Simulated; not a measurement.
Species: the californium ion Cf72+. Configuration: [Ar] 3d8.

Method: Dirac Kohn-Sham, PBE, spin-unpolarised, spherical densities, finite nucleus; open shells fill j = l - 1/2 first; Fermi nuclear charge, rms radius 5.84 fm (estimated from 0.836 A^(1/3) + 0.57 fm); computed with a radial shooting solver on a logarithmic mesh with Libxc functionals.

Energy parts (eV):
part                       energy
total                  -755872.81
kinetic                 989807.45
electron-nucleus      -1834590.40
Hartree                  98042.12
exchange-correlation     -9131.98

Orbitals (lengths in bohr, moments of r in powers of bohr; <r^-3> diverges for s and p1/2; r(max) is where P^2 peaks):
[
 {"orbital": "1s1/2", "occ.": "2", "eigenvalue (eV)": "-140419.9", "<r^-3>": "-", "r(max)": "0.007212", "<r>": "0.01240"},
 {"orbital": "2s1/2", "occ.": "2", "eigenvalue (eV)": "-31036.45", "<r^-3>": "-", "r(max)": "0.04390", "<r>": "0.05099"},
 {"orbital": "2p1/2", "occ.": "2", "eigenvalue (eV)": "-30240.39", "<r^-3>": "-", "r(max)": "0.03068", "<r>": "0.04085"},
 {"orbital": "2p3/2", "occ.": "4", "eigenvalue (eV)": "-24933.14", "<r^-3>": "44990", "r(max)": "0.04038", "<r>": "0.05182"},
 {"orbital": "3s1/2", "occ.": "2", "eigenvalue (eV)": "-11461.52", "<r^-3>": "-", "r(max)": "0.1227", "<r>": "0.1301"},
 {"orbital": "3p1/2", "occ.": "2", "eigenvalue (eV)": "-11114.92", "<r^-3>": "-", "r(max)": "0.1128", "<r>": "0.1212"},
 {"orbital": "3p3/2", "occ.": "4", "eigenvalue (eV)": "-9787.408", "<r^-3>": "12400", "r(max)": "0.1309", "<r>": "0.1391"},
 {"orbital": "3d3/2", "occ.": "4", "eigenvalue (eV)": "-9276.729", "<r^-3>": "2238", "r(max)": "0.09951", "<r>": "0.1189"},
 {"orbital": "3d5/2", "occ.": "4", "eigenvalue (eV)": "-9009.447", "<r^-3>": "1659", "r(max)": "0.1042", "<r>": "0.1241"}
]

The highest occupied level is 3d5/2 at -9009.4 eV. The electron density at the nucleus is 1.016e+07 e/bohr^3. Summed over all electrons, <r^2> = 0.3245 bohr^2, which gives a Langevin (diamagnetic) susceptibility term of -0.257 x 10^-6 cm^3/mol.

The calculation behind this took 0.06 s (wall time) on one thread (processor not recorded).
